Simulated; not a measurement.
A set of 12 reactions (group exchange), with CCSD(T)/CBS values in kJ/mol:

| reaction | ΔE |
| --- | --- |
| `CCCCOC(C)=O` + `C=C` → `C=CC(=O)OCCCC` + CH₄ | -16.7 |
| `C/C=C(\F)C(F)F` + `CC(N)O` → `CCC(N)O` + `C=C(F)C(F)F` | 12.5 |
| `O[CH2][GeH2][OH]` + `[F][GeH3]` → `[OH][GeH2][GeH2][F]` + CH₃OH | -41.3 |
| `C=C[SiH](C)F` + `CC(=O)O[SiH](F)F` → `C[SiH](F)[SiH](F)F` + `C=COC(C)=O` | 203.4 |
| `O[SiH](O)[SiH](O)F` + `Fc1ccco1` → `O[Si@H](F)[Si@@H](O)F` + `Oc1ccco1` | -55.3 |
| `CSS[SiH2]O` + CH₄ → `C[SiH2]SSC` + H₂O | 97.8 |
| `O[SiH](O)[SiH](F)F` + `NBO` → `NB(O)[SiH](F)F` + `O[SiH2]O` | 5.3 |
| `CC(N)O[SiH3]` + `[SiH3][SbH2]` → `[SiH3][SbH][SiH3]` + `CC(N)O` | 43.4 |
| `Cl[CH]1[SiH2][GeH2]1` + CH₄ → `C[CH]1[SiH2][GeH2]1` + HCl | -23.9 |
| `C[CH2][Zn][OH]` + BH₃ → `[BH2][Zn][CH2]C` + H₂O | 73.0 |
| `C=C[SiH2][NH][GeH3]` + `CS[SiH3]` → `CS[SiH2][GeH3]` + `C=C[SiH2]N` | -7.8 |
| `C=C[Si](F)(F)C=C` + SiH₄ → `C=C[Si](F)(F)[SiH3]` + `C=C` | 22.8 |

Computed with an electronic-structure code on PBE0-D4/def2-TZVP structures; ΔE is electronic, products minus reactants. CBS: MP2 limit from def2 TZ/QZ plus the TZ coupled-cluster correction, frozen cores. This one scheme is used for every species. DFT in def2-TZVPP. B3LYP here is the variant with VWN-RPA as its local correlation; programs differ in this. Elements past krypton have def2 core potentials. For Ge, Sb outer-core shells are correlated without core-valence functions, which leaves a few kJ/mol of doubt a bond. Scalar relativity is left out up to krypton. One conformer a species, not always the lowest.

Question: Give the mean, mean absolute and largest difference (level minus CCSD(T)/CBS, kJ/mol) for: PBE-D4, r2SCAN-D4, PBE0-D4, ωB97X-V, B2PLYP, PBE, r2SCAN, PBE0, B3LYP, MP2/def2-TZVPP, SCS-MP2/def2-TZVPP, CCSD/def2-TZVPP, CCSD(T)/def2-TZVPP, HF/CBS(def2). (Estimate.)

Answer: Computed: 
```json
{"level": "PBE-D4", "mean": "-7.9", "mean absolute": "10.9", "largest": "-40.4"}
{"level": "r2SCAN-D4", "mean": "-1.4", "mean absolute": "5.0", "largest": "-14.4"}
{"level": "PBE0-D4", "mean": "-5.8", "mean absolute": "7.7", "largest": "-25.8"}
{"level": "ωB97X-V", "mean": "0.3", "mean absolute": "3.1", "largest": "-15.1"}
{"level": "B2PLYP", "mean": "2.1", "mean absolute": "4.1", "largest": "8.6"}
{"level": "PBE", "mean": "-7.3", "mean absolute": "10.5", "largest": "-42.2"}
{"level": "r2SCAN", "mean": "-1.2", "mean absolute": "5.0", "largest": "-14.8"}
{"level": "PBE0", "mean": "-5.1", "mean absolute": "7.3", "largest": "-27.1"}
{"level": "B3LYP", "mean": "0.3", "mean absolute": "6.1", "largest": "-20.2"}
{"level": "MP2/def2-TZVPP", "mean": "2.8", "mean absolute": "4.7", "largest": "10.1"}
{"level": "SCS-MP2/def2-TZVPP", "mean": "4.5", "mean absolute": "5.4", "largest": "13.4"}
{"level": "CCSD/def2-TZVPP", "mean": "1.9", "mean absolute": "3.0", "largest": "8.9"}
{"level": "CCSD(T)/def2-TZVPP", "mean": "1.0", "mean absolute": "2.4", "largest": "6.1"}
{"level": "HF/CBS(def2)", "mean": "9.3", "mean absolute": "10.0", "largest": "26.2"}
```

The largest T1 diagnostic in the set is 0.015, for `C[CH2][Zn][OH]` (customary mark 0.02).

CCSD(T)/CBS is a level of theory with its own doubt, and the functionals carry their triple-zeta basis error, so these figures describe this set and don't rank the functionals.

Wall-clock times of runs on species here (2 to 21 atoms): PBE-D4/def2-TZVPP single point (43 runs), 0.25 to 9.5 s each on 2 to 5 threads, plus one NVIDIA H100 GPU for 6 of the runs; PBE0-D4/def2-TZVPP single point (43 runs), 0.2 to 8.5 s each on 2 to 5 threads, plus one NVIDIA H100 GPU for 6 of the runs; r2SCAN-D4/def2-TZVPP single point (43 runs), 0.45 to 12 s each on 2 to 5 threads, plus one NVIDIA H100 GPU for 6 of the runs; PBE0-D4/def2-TZVP relaxation (43 runs), 0.65 s to 1.9 min each on 2 to 5 threads, plus one NVIDIA H100 GPU for 7 of the runs; CCSD(T)/def2-TZVPP single point (41 runs), 0.25 s to 22 min each on 2 to 5 threads, plus one NVIDIA H100 GPU for 7 of the runs; PBE0-D4/def2-TZVP vibrational analysis (34 runs), 0.8 s to 5.3 min each on 2 to 4 threads, plus one NVIDIA H100 GPU for 3 of the runs. They ran on various AMD EPYC, Arm Neoverse and Intel Xeon processors (where recorded). Some hosts and some GPUs were shared with other jobs. The program was a development build.
